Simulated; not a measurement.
# Nudged elastic band run: AlFH5NSi

Input file:

```yaml
crystal:
  periodic: [false, false, false]
  atoms:
    - { symbol: "N", position_ang: [-0.016511, 1.592366, -0.318251] }
    - { symbol: Si, position_ang: [0.728373, 0.040914, -0.347994] }
    - { symbol: F, position_ang: [0.92704, -0.567519, -1.865697] }
    - { symbol: Al, position_ang: [-0.739172, -1.495154, 0.883177] }
    - { symbol: H, position_ang: [-1.00301, 1.697899, -0.528168] }
    - { symbol: H, position_ang: [0.498713, 2.431465, -0.564037] }
    - { symbol: H, position_ang: [2.114364, 0.254005, 0.169328] }
    - { symbol: H, position_ang: [-0.191742, -2.620142, 1.870434] }
    - { symbol: H, position_ang: [-2.318056, -1.333834, 0.701207] }
basis:
  gaussian: { orbitals: def2-SVP }
hamiltonian:
  xc: pbe0
  dispersion: d4
neb:
  order_check: false
  images: 5
  f_tol: 0.05
  max_iterations: 60
  final_atoms:
    - { symbol: "N", position_ang: [-0.39150541, 0.84504009, -0.35389621] }
    - { symbol: Si, position_ang: [1.54323551, 0.63850362, -0.39890824] }
    - { symbol: F, position_ang: [1.44796771, -0.31926914, -1.74768313] }
    - { symbol: Al, position_ang: [-0.50387923, -0.719028, 0.80302121] }
    - { symbol: H, position_ang: [-0.76386782, 0.72350078, -1.29783891] }
    - { symbol: H, position_ang: [-0.71106966, 1.74535059, 0.00175958] }
    - { symbol: H, position_ang: [1.25065104, -0.64745615, 0.6835378] }
    - { symbol: H, position_ang: [-1.03156155, -1.98949595, 0.02079365] }
    - { symbol: H, position_ang: [-0.83997158, -0.27714585, 2.28921325] }
  initial_path:
    images:
      - { positions_ang: [[-0.016511, 1.592366, -0.318251], [0.728373, 0.040914, -0.347994], [0.92704, -0.567519, -1.865697], [-0.739172, -1.495154, 0.883177], [-1.00301, 1.697899, -0.528168], [0.498713, 2.431465, -0.564037], [2.114364, 0.254005, 0.169328], [-0.191742, -2.620142, 1.870434], [-2.318056, -1.333834, 0.701207]] }
      - { positions_ang: [[-0.01193263, 1.63737499, -0.48927819], [0.77759045, 0.12494058, -0.36484035], [0.96766854, -0.50619637, -1.86763081], [-0.62495784, -1.4316288, 0.91187615], [-0.88195759, 1.69519865, -0.88869525], [0.21351631, 2.40042716, -0.41478502], [1.84732131, -0.0603311, 0.46958969], [-0.2208866, -2.70208516, 1.54540971], [-2.06636294, -1.15769995, 1.09835308]] }
      - { positions_ang: [[-0.00735427, 1.68238397, -0.66030538], [0.8268079, 0.20896715, -0.3816867], [1.00829708, -0.44487374, -1.86956462], [-0.51074369, -1.3681036, 0.9405753], [-0.76090519, 1.69249831, -1.2492225], [-0.07168038, 2.36938932, -0.26553304], [1.58027862, -0.3746672, 0.76985137], [-0.2500312, -2.78402832, 1.22038542], [-1.81466988, -0.9815659, 1.49549915]] }
      - { positions_ang: [[-0.0027759, 1.72739296, -0.83133258], [0.87602535, 0.29299373, -0.39853305], [1.04892562, -0.3835511, -1.87149843], [-0.39652953, -1.30457841, 0.96927445], [-0.63985278, 1.68979796, -1.60974976], [-0.35687706, 2.33835148, -0.11628105], [1.31323594, -0.6890033, 1.07011306], [-0.2791758, -2.86597148, 0.89536113], [-1.56297683, -0.80543185, 1.89264523]] }
      - { positions_ang: [[-0.1323524, 1.43327534, -0.67218712], [1.09842874, 0.40816369, -0.39865811], [1.18193965, -0.36212378, -1.83022666], [-0.43231276, -1.10939494, 0.91385671], [-0.68119113, 1.3676989, -1.50577947], [-0.47494126, 2.14068452, -0.07693417], [1.2923743, -0.67515425, 0.94125464], [-0.52997105, -2.57381297, 0.60383863], [-1.32197508, -0.62933651, 2.02483457]] }
      - { positions_ang: [[-0.2619289, 1.13915771, -0.51304166], [1.32083212, 0.52333366, -0.39878318], [1.31495368, -0.34069646, -1.7889549], [-0.468096, -0.91421147, 0.85843896], [-0.72252948, 1.04559984, -1.40180919], [-0.59300546, 1.94301756, -0.0375873], [1.27151267, -0.6613052, 0.81239622], [-0.7807663, -2.28165446, 0.31231614], [-1.08097333, -0.45324118, 2.15702391]] }
      - { positions_ang: [[-0.39150541, 0.84504009, -0.35389621], [1.54323551, 0.63850362, -0.39890824], [1.44796771, -0.31926914, -1.74768313], [-0.50387923, -0.719028, 0.80302121], [-0.76386782, 0.72350078, -1.29783891], [-0.71106966, 1.74535059, 0.00175958], [1.25065104, -0.64745615, 0.6835378], [-1.03156155, -1.98949595, 0.02079365], [-0.83997158, -0.27714585, 2.28921325]] }
```

Command:

```bash
$ dft run input.yaml --threads 2 --pin off --max-ram 3072MiB --backend cpu --events-out ev --progress --plain --runs-dir out
```

Output, in part (warnings, iteration lines):

```
NEB end point (image 0): max|allowed force component| = 9.826e-3 eV/Å (the criterion of neb.relax_end_points is 1.000e-2)
NEB end point (image 6): max|allowed force component| = 1.266e-2 eV/Å (the criterion of neb.relax_end_points is 1.000e-2)
NEB iter   1: max|band force component| = 1.930e1 eV/Å  barrier→ = 4.3312 eV  barrier← = 4.6877 eV  Δτ_max = 0.2000 Å  (299 SCF iters)
NEB iter   2: max|band force component| = 3.676e0 eV/Å  barrier→ = 2.6234 eV  barrier← = 2.9799 eV  Δτ_max = 0.2000 Å  (162 SCF iters)
NEB iter   3: max|band force component| = 1.088e0 eV/Å  barrier→ = 1.8003 eV  barrier← = 2.1569 eV  Δτ_max = 0.1923 Å  (139 SCF iters)
NEB iter   4: max|band force component| = 8.229e-1 eV/Å  barrier→ = 1.4982 eV  barrier← = 1.8547 eV  Δτ_max = 0.1924 Å  (140 SCF iters)
NEB iter   5: max|band force component| = 7.069e-1 eV/Å  barrier→ = 1.3602 eV  barrier← = 1.7167 eV  CI = image 4  Δτ_max = 0.2000 Å  (136 SCF iters)
NEB iter   6: max|band force component| = 6.351e-1 eV/Å  barrier→ = 1.2612 eV  barrier← = 1.6178 eV  CI = image 4  Δτ_max = 0.2000 Å  (140 SCF iters)
NEB iter   7: max|band force component| = 2.045e0 eV/Å  barrier→ = 1.6480 eV  barrier← = 2.0046 eV  CI = image 3  Δτ_max = 0.1040 Å  (135 SCF iters)
NEB iter   8: max|band force component| = 1.872e0 eV/Å  barrier→ = 1.5837 eV  barrier← = 1.9402 eV  CI = image 3  Δτ_max = 0.2000 Å  (138 SCF iters)
NEB iter   9: max|band force component| = 1.344e0 eV/Å  barrier→ = 1.5508 eV  barrier← = 1.9074 eV  CI = image 4  Δτ_max = 0.2000 Å  (133 SCF iters)
NEB iter  10: max|band force component| = 1.166e0 eV/Å  barrier→ = 1.2871 eV  barrier← = 1.6437 eV  CI = image 4  Δτ_max = 0.2000 Å  (140 SCF iters)
NEB iter  11: max|band force component| = 1.978e0 eV/Å  barrier→ = 1.2929 eV  barrier← = 1.6494 eV  CI = image 3  Δτ_max = 0.1984 Å  (136 SCF iters)
NEB iter  12: max|band force component| = 1.759e0 eV/Å  barrier→ = 1.3968 eV  barrier← = 1.7533 eV  CI = image 4  Δτ_max = 0.2000 Å  (135 SCF iters)
NEB iter  13: max|band force component| = 2.003e0 eV/Å  barrier→ = 1.2806 eV  barrier← = 1.6371 eV  CI = image 4  Δτ_max = 0.1998 Å  (135 SCF iters)
NEB iter  14: max|band force component| = 2.201e0 eV/Å  barrier→ = 1.3256 eV  barrier← = 1.6822 eV  CI = image 3  Δτ_max = 0.1989 Å  (129 SCF iters)
NEB iter  15: max|band force component| = 2.185e0 eV/Å  barrier→ = 1.3903 eV  barrier← = 1.7469 eV  CI = image 4  Δτ_max = 0.1992 Å  (132 SCF iters)
NEB iter  16: max|band force component| = 2.397e0 eV/Å  barrier→ = 1.3457 eV  barrier← = 1.7023 eV  CI = image 4  Δτ_max = 0.2000 Å  (136 SCF iters)
NEB iter  17: max|band force component| = 2.771e0 eV/Å  barrier→ = 1.4018 eV  barrier← = 1.7584 eV  CI = image 3  Δτ_max = 0.1996 Å  (129 SCF iters)
NEB iter  18: max|band force component| = 2.594e0 eV/Å  barrier→ = 1.4599 eV  barrier← = 1.8165 eV  CI = image 4  Δτ_max = 0.2000 Å  (132 SCF iters)
NEB iter  19: max|band force component| = 3.259e0 eV/Å  barrier→ = 1.5304 eV  barrier← = 1.8869 eV  CI = image 4  Δτ_max = 0.2000 Å  (130 SCF iters)
NEB iter  20: max|band force component| = 3.238e0 eV/Å  barrier→ = 1.6355 eV  barrier← = 1.9920 eV  CI = image 4  Δτ_max = 0.2000 Å  (140 SCF iters)
NEB iter  21: max|band force component| = 3.572e0 eV/Å  barrier→ = 1.9985 eV  barrier← = 2.3550 eV  CI = image 4  Δτ_max = 0.1923 Å  (134 SCF iters)
NEB iter  22: max|band force component| = 3.636e0 eV/Å  barrier→ = 2.7729 eV  barrier← = 3.1295 eV  CI = image 4  Δτ_max = 0.1984 Å  (135 SCF iters)
NEB iter  23: max|band force component| = 3.040e0 eV/Å  barrier→ = 2.9813 eV  barrier← = 3.3379 eV  CI = image 4  Δτ_max = 0.2000 Å  (136 SCF iters)
NEB iter  24: max|band force component| = 2.547e0 eV/Å  barrier→ = 2.9650 eV  barrier← = 3.3215 eV  CI = image 4  Δτ_max = 0.1969 Å  (136 SCF iters)
NEB iter  25: max|band force component| = 2.338e0 eV/Å  barrier→ = 2.9619 eV  barrier← = 3.3184 eV  CI = image 4  Δτ_max = 0.2000 Å  (140 SCF iters)
NEB iter  26: max|band force component| = 2.214e0 eV/Å  barrier→ = 2.8757 eV  barrier← = 3.2323 eV  CI = image 4  Δτ_max = 0.2000 Å  (139 SCF iters)
NEB iter  27: max|band force component| = 2.090e0 eV/Å  barrier→ = 2.7853 eV  barrier← = 3.1419 eV  CI = image 4  Δτ_max = 0.1999 Å  (137 SCF iters)
NEB iter  28: max|band force component| = 2.002e0 eV/Å  barrier→ = 2.6924 eV  barrier← = 3.0489 eV  CI = image 4  Δτ_max = 0.1990 Å  (137 SCF iters)
NEB iter  29: max|band force component| = 2.131e0 eV/Å  barrier→ = 2.6442 eV  barrier← = 3.0008 eV  CI = image 4  Δτ_max = 0.1973 Å  (134 SCF iters)
NEB iter  30: max|band force component| = 2.405e0 eV/Å  barrier→ = 2.6738 eV  barrier← = 3.0303 eV  CI = image 4  Δτ_max = 0.1958 Å  (136 SCF iters)
NEB iter  31: max|band force component| = 2.860e0 eV/Å  barrier→ = 2.5889 eV  barrier← = 2.9455 eV  CI = image 4  Δτ_max = 0.1981 Å  (142 SCF iters)
NEB iter  32: max|band force component| = 3.194e0 eV/Å  barrier→ = 2.2710 eV  barrier← = 2.6276 eV  CI = image 4  Δτ_max = 0.1991 Å  (134 SCF iters)
NEB iter  33: max|band force component| = 3.104e0 eV/Å  barrier→ = 1.7664 eV  barrier← = 2.1230 eV  CI = image 4  Δτ_max = 0.2000 Å  (135 SCF iters)
NEB iter  34: max|band force component| = 2.759e0 eV/Å  barrier→ = 1.2012 eV  barrier← = 1.5578 eV  CI = image 4  Δτ_max = 0.1987 Å  (136 SCF iters)
NEB iter  35: max|band force component| = 2.405e0 eV/Å  barrier→ = 0.9269 eV  barrier← = 1.2834 eV  CI = image 4  Δτ_max = 0.1990 Å  (135 SCF iters)
NEB iter  36: max|band force component| = 1.193e0 eV/Å  barrier→ = 0.5854 eV  barrier← = 0.9419 eV  CI = image 4  Δτ_max = 0.2000 Å  (135 SCF iters)
NEB iter  37: max|band force component| = 8.862e-1 eV/Å  barrier→ = 0.5388 eV  barrier← = 0.8953 eV  CI = image 4  Δτ_max = 0.2000 Å  (138 SCF iters)
NEB iter  38: max|band force component| = 2.650e0 eV/Å  barrier→ = 0.5718 eV  barrier← = 0.9284 eV  CI = image 3  Δτ_max = 0.2000 Å  (136 SCF iters)
NEB iter  39: max|band force component| = 2.125e0 eV/Å  barrier→ = 0.7771 eV  barrier← = 1.1337 eV  CI = image 3  Δτ_max = 0.2000 Å  (140 SCF iters)
NEB iter  40: max|band force component| = 2.564e0 eV/Å  barrier→ = 1.1239 eV  barrier← = 1.4804 eV  CI = image 3  Δτ_max = 0.2000 Å  (139 SCF iters)
NEB iter  41: max|band force component| = 3.498e0 eV/Å  barrier→ = 1.6816 eV  barrier← = 2.0381 eV  CI = image 5  Δτ_max = 0.2000 Å  (138 SCF iters)
NEB iter  42: max|band force component| = 2.661e0 eV/Å  barrier→ = 2.2498 eV  barrier← = 2.6064 eV  CI = image 3  Δτ_max = 0.2000 Å  (137 SCF iters)
NEB iter  43: max|band force component| = 1.949e0 eV/Å  barrier→ = 2.4384 eV  barrier← = 2.7950 eV  CI = image 3  Δτ_max = 0.2000 Å  (139 SCF iters)
NEB iter  44: max|band force component| = 4.489e0 eV/Å  barrier→ = 2.7892 eV  barrier← = 3.1457 eV  CI = image 5  Δτ_max = 0.2000 Å  (140 SCF iters)
NEB iter  45: max|band force component| = 4.173e0 eV/Å  barrier→ = 2.9153 eV  barrier← = 3.2718 eV  CI = image 5  Δτ_max = 0.1988 Å  (141 SCF iters)
NEB iter  46: max|band force component| = 2.723e0 eV/Å  barrier→ = 2.9893 eV  barrier← = 3.3458 eV  CI = image 3  Δτ_max = 0.2000 Å  (143 SCF iters)
NEB iter  47: max|band force component| = 1.911e0 eV/Å  barrier→ = 2.6364 eV  barrier← = 2.9929 eV  CI = image 3  Δτ_max = 0.2000 Å  (139 SCF iters)
NEB iter  48: max|band force component| = 2.171e0 eV/Å  barrier→ = 2.4713 eV  barrier← = 2.8278 eV  CI = image 3  Δτ_max = 0.1974 Å  (137 SCF iters)
NEB iter  49: max|band force component| = 1.851e0 eV/Å  barrier→ = 2.5254 eV  barrier← = 2.8819 eV  CI = image 3  Δτ_max = 0.1978 Å  (133 SCF iters)
NEB iter  50: max|band force component| = 1.851e0 eV/Å  barrier→ = 2.8105 eV  barrier← = 3.1671 eV  CI = image 3  Δτ_max = 0.1994 Å  (138 SCF iters)
NEB iter  51: max|band force component| = 1.053e0 eV/Å  barrier→ = 2.7409 eV  barrier← = 3.0974 eV  CI = image 3  Δτ_max = 0.2000 Å  (137 SCF iters)
NEB iter  52: max|band force component| = 9.196e-1 eV/Å  barrier→ = 2.5712 eV  barrier← = 2.9278 eV  CI = image 3  Δτ_max = 0.2000 Å  (134 SCF iters)
NEB iter  53: max|band force component| = 1.145e0 eV/Å  barrier→ = 2.4634 eV  barrier← = 2.8199 eV  CI = image 3  Δτ_max = 0.2000 Å  (137 SCF iters)
NEB iter  54: max|band force component| = 8.969e-1 eV/Å  barrier→ = 2.3428 eV  barrier← = 2.6994 eV  CI = image 3  Δτ_max = 0.2000 Å  (134 SCF iters)
NEB iter  55: max|band force component| = 8.183e-1 eV/Å  barrier→ = 2.3208 eV  barrier← = 2.6773 eV  CI = image 3  Δτ_max = 0.0997 Å  (137 SCF iters)
NEB iter  56: max|band force component| = 5.817e-1 eV/Å  barrier→ = 2.3077 eV  barrier← = 2.6643 eV  CI = image 3  Δτ_max = 0.0852 Å  (132 SCF iters)
NEB iter  57: max|band force component| = 7.038e-1 eV/Å  barrier→ = 2.2496 eV  barrier← = 2.6061 eV  CI = image 3  Δτ_max = 0.0425 Å  (135 SCF iters)
NEB iter  58: max|band force component| = 8.218e-1 eV/Å  barrier→ = 2.2019 eV  barrier← = 2.5585 eV  CI = image 3  Δτ_max = 0.0425 Å  (132 SCF iters)
NEB iter  59: max|band force component| = 8.773e-1 eV/Å  barrier→ = 2.1673 eV  barrier← = 2.5238 eV  CI = image 3  Δτ_max = 0.0848 Å  (123 SCF iters)
NEB iter  60: max|band force component| = 8.884e-1 eV/Å  barrier→ = 2.1289 eV  barrier← = 2.4855 eV  CI = image 3  Δτ_max = 0.0850 Å  (134 SCF iters)
Error: NEB band did not converge after 60 iterations: max|band force component| = 8.88e-1 eV/Å (threshold 5.0e-2); raise `neb.max_iterations` in a new run, which can start from the last band evaluated (`neb.initial_path`, with `crystal.atoms` and `neb.final_atoms` set to its first and last images), …
```

It did not converge within its limit. The band didn't meet its force threshold, so its energies are provisional: the largest band force was still 0.89 eV/Å, and over the last iterations the top moved between 2.13 and 2.20 eV. Neighbouring images lie up to 3.0 Å apart, so the band is torn or far too coarse. Inner images lie below an end point, which means an intermediate or an end that isn't the lowest structure nearby.

Final band (atoms are numbered from 1 in the order of the input):

| image | path coordinate (Å) | energy (eV) | N1–Al4 (Å) |
| --- | --- | --- | --- |
| 0 | 0.00 | 0.00 | 3.39 |
| 1 | 0.90 | 0.11 | 3.54 |
| 2 | 1.81 | 0.50 | 3.48 |
| 3 | 2.71 | 2.13 | 3.32 |
| 4 | 5.70 | -0.61 | 1.98 |
| 5 | 8.69 | 0.28 | 2.01 |
| 6 | 11.68 | -0.36 | 1.95 |

Time of the run: 7.4 min on 2 threads of Arm Neoverse V2, on a shared host, peak memory 0.18 GiB.
